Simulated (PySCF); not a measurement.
CH$_{4}$AlBrO (SMILES [CH3][Al]([OH])[Br]), singlet, geometry from GFN2-xTB (such geometries of metal compounds can be far from the true shape); B3LYP/6-31G, IEF-PCM(water) run with PySCF.

A correct input:

Input for PySCF:
```python
from pyscf import gto, scf, dft, solvent

mol = gto.Mole()
mol.atom = '''
    Al   -0.900691    0.072165    0.309577
    Br    1.218056   -0.043339   -0.489005
    C    -1.403937   -0.974818    1.915632
    H    -2.186836   -1.700501    1.685396
    H    -1.802448   -0.328269    2.700107
    H    -0.557426   -1.523326    2.333783
    O    -1.931917    1.045686   -0.513358
    H    -2.497321    1.614250   -1.015554
'''
mol.basis = '6-31g'
mol.charge = 0
mol.spin = 0
mol.verbose = 4
mol.build()

mf = dft.RKS(mol)
mf.xc = 'b3lyp'
mf = mf.PCM()
mf.with_solvent.method = 'IEF-PCM'
mf.with_solvent.eps = 78.3553
mf.kernel()
```

It converges to -2932.06409 Eh.

Edit:
```diff
 mf.with_solvent.method = 'IEF-PCM'
-mf.with_solvent.eps = 78.3553
+mf.with_solvent.eps = 'water'
 mf.kernel()
```

### Question
What does the program do after this edit?

### Answer
Eps was given the solvent's name. The program stops before any SCF cycle: `TypeError: unsupported operand type(s) for -: 'str' and 'float'`.

Edit:
```diff
 mf = mf.PCM()
-mf.with_solvent.method = 'IEF-PCM'
+mf.with_solvent.method = 'IEFPCM-SMD'
 mf.with_solvent.eps = 78.3553
```

### Question
Predict the outcome of the edited job.

### Answer
The model's name is misspelt. The program stops before any SCF cycle: `RuntimeError: Unknown implicit solvent model: IEFPCM-SMD`.

Edit:
```diff
 mf.xc = 'b3lyp'
-mf = mf.PCM()
-mf.with_solvent.method = 'IEF-PCM'
-mf.with_solvent.eps = 78.3553
+mf.PCM()
 mf.kernel()
```

### Question
What does the program do after this edit?

### Answer
mf.PCM() returns a new object, which wasn't kept. The run ends without an error, but with the wrong result: -2932.05276 Eh against -2932.06409 Eh for the correct input (7.11 kcal/mol).
